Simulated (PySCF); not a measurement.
Ground-state electric properties of a mixed set of molecules.

All values: PBE0/pcSseg-1 (PySCF) at PBE0-D3(BJ)/def2-SVP geometries, gas phase, one conformer each. The calculation is non-relativistic, for germanium too.

**Question.** Rank by the highest IAO charge on any atom, highest value first.
A. `C=[C](C)[GeH]1[CH2]C[CH2]1`
B. `ClC1=PC=CC=C1C1CC1`
C. `C=C(C)[C@@H]1C[C@@H]1[GeH3]`
D. `O[C]([GeH2][NH2])=O`
E. `ClC1=PC=CC(C2CC2)=C1`
F. `FC(F)([C@]12C[C@@](CC)(C2)C1)F`

**Answer.** F (+0.800 e), A (+0.743 e), D (+0.719 e), C (+0.471 e), B (+0.385 e), E (+0.362 e).

**Question.** Rank by the lowest Hirshfeld charge on any atom, lowest value first.
A. `[NH2][GeH2][C](=O)O`
B. `C[C]([GeH]1[CH2]C[CH2]1)=C`
C. `C=C(C)[C@@H]1C[C@@H]1[GeH3]`
D. `Clc1pcccc1C1CC1`

**Answer.** A (-0.320 e), B (-0.159 e), C (-0.123 e), D (-0.106 e).

**Question.** Rank by LUMO energy, lowest first.
A. `C=C(C)[C@@H]1C[C@@H]1[GeH3]`
B. `CC[C@]12C[C@](C(F)(F)F)(C1)C2`
C. `[NH2][GeH2][C](=O)O`
D. `ClC1=PC=CC=C1C1CC1`
E. `C=[C](C)[GeH]1[CH2]C[CH2]1`

**Answer.** D (-1.71 eV), C (-0.63 eV), E (-0.10 eV), A (0.24 eV), B (1.25 eV).

All values together:

| SMILES | formula | μ (D) | HOMO (eV) | LUMO (eV) | lowest IAO charge (e) | highest IAO charge (e) | lowest Hirshfeld charge (e) | highest Hirshfeld charge (e) |
| --- | --- | --- | --- | --- | --- | --- | --- | --- |
| C=C(C)[C@@H]1C[C@@H]1[GeH3] | C6H12Ge | 0.93 | -7.02 | 0.24 | -0.412 (C) | +0.471 (Ge) | -0.123 (C) | +0.294 (Ge) |
| [NH2][GeH2][C](=O)O | CH5GeNO2 | 1.55 | -7.20 | -0.63 | -0.788 (N) | +0.719 (Ge) | -0.320 (N) | +0.381 (Ge) |
| CC[C@]12C[C@](C(F)(F)F)(C1)C2 | C8H11F3 | 2.91 | -8.84 | 1.25 | -0.408 (C) | +0.800 (C) | -0.113 (C) | +0.253 (C) |
| C=[C](C)[GeH]1[CH2]C[CH2]1 | C6H12Ge | 0.52 | -7.24 | -0.10 | -0.506 (C) | +0.743 (Ge) | -0.159 (C) | +0.358 (Ge) |
| Clc1cc(C2CC2)ccp1 | C8H8ClP | 3.55 | -6.80 | -1.68 | -0.367 (C) | +0.362 (P) | -0.102 (C) | +0.071 (P) |
| Clc1pcccc1C1CC1 | C8H8ClP | 2.70 | -7.08 | -1.71 | -0.378 (C) | +0.385 (P) | -0.106 (C) | +0.082 (P) |

Conformers: `[CH2:1]=[C:2]([CH3:3])[C@@H:4]1[CH2:5][C@@H:6]1[GeH3:7]` with C1–C2–C4–C5 -13°; `[NH2:1][GeH2:2][C:3](=[O:4])[OH:5]` with H–N1–Ge2–C3 65° and -62°, N1–Ge2–C3–O4 83°, Ge2–C3–O5–H 177°; `[CH3:1][CH2:2][C@:3]12[CH2:4][C@:5]([C:6]([F:7])([F:8])[F:9])([CH2:10]1)[CH2:11]2` with C1–C2–C3–C4 60°; `[CH2:1]=[C:2]([CH3:3])[GeH:4]1[CH2:5][CH2:6][CH2:7]1` with C1–C2–Ge4–C5 -93°, C2–Ge4–C5–C6 134°, Ge4–C5–C6–C7 -22°, C5–C6–C7–Ge4 22°, C2–Ge4–C7–C6 -134°; `[Cl:1][c:2]1[cH:3][c:4]([CH:5]2[CH2:6][CH2:7]2)[cH:8][cH:9][p:10]1` with C3–C4–C5–C6 -36°; `[Cl:1][c:2]1[p:3][cH:4][cH:5][cH:6][c:7]1[CH:8]1[CH2:9][CH2:10]1` with C6–C7–C8–C9 -100°.

Time and hardware: 6 timed runs behind this (PBE0/pcSseg-1 NMR shielding; inputs of 10 to 22 atoms) took 11 to 90 s of wall time each (median 73 s), on one thread of various Arm Neoverse and Intel Xeon processors (where recorded). Some hosts were shared with other jobs.
